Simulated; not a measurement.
The numbers below are computed, except where a source is named.
Problem. Coulomb parameter of the 6d shell of the dubnium ion Db+ in the model configuration [Rn] 5f14 6d3 7s1, as a second difference U = [E(n + 1) + E(n - 1) - 2 E(n)] / (1)^2 with all orbitals relaxed. "Bare": the charge of the atom changes with n. "Screened": the 7s shell takes up the change at fixed total charge, which measures U(6d,6d) + U(7s,7s) - 2 U(6d,7s). Level of theory: scalar-relativistic Kohn-Sham, PBEsol, spin-unpolarised, spherical densities, point nucleus (a radial shooting solver on a logarithmic mesh with Libxc functionals). Estimate both.

Solution. U(bare) = 8.138 eV, U(screened by 7s) = 0.254 eV, against the Slater integral F0(6d,6d) = 10.548 eV with frozen orbitals.

Timing: 5 timed runs behind this took 0.27 to 0.29 s of wall time each (median 0.29 s), on one thread (processor not recorded).
